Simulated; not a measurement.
The same redistribution along the group Al, Ga, In.

Program: an electronic-structure code. Geometries: PBE0-D4/def2-TZVP. ΔE: electronic, gas phase. CCSD(T)/CBS is the MP2 limit (def2-TZVPP, def2-QZVPP) plus CCSD(T) − MP2 in def2-TZVPP, frozen cores. This one scheme is used for every species. def2 core potentials past Kr. For Ga, In outer-core shells are correlated without core-valence functions, which leaves a few kJ/mol of doubt a bond. Scalar relativity is left out up to krypton.

Problem. Order these by ΔE at CCSD(T)/CBS, lowest first. (Estimate.)
A. `[F][GaH][F]` + `[F][Zn-]1[O]C(C(F)(F)F)=CC(C(F)(F)F)=[O+]1` → `FC(F)(F)C1=CC(C(F)(F)F)=[O+][Ga-]([F])([F])[O]1` + `[F][ZnH]`
B. `[F][AlH][F]` + `[F][Zn-]1[O]C(C(F)(F)F)=CC(C(F)(F)F)=[O+]1` → `FC(F)(F)C1=CC(C(F)(F)F)=[O+][Al-]([F])([F])[O]1` + `[F][ZnH]`
C. `[F][InH][F]` + `[F][Zn-]1[O]C(C(F)(F)F)=CC(C(F)(F)F)=[O+]1` → `FC(F)(F)C1=CC(C(F)(F)F)=[O+][In-]([F])([F])[O]1` + `[F][ZnH]`

Solution. B (-133.2 kJ/mol), A (-27.5 kJ/mol), C (+2.6 kJ/mol).

Largest T1 diagnostic: 0.018, for `[F][ZnH]`.

Wall times of runs on species here: CCSD(T)/def2-TZVPP single point (6 runs), 3.2 s to 1.9 min each. They ran on 2 to 11 threads of AMD EPYC 7R13 or Arm Neoverse V2 (where recorded), plus one NVIDIA H100 GPU for 3 of the runs. Some shared hosts; development build.
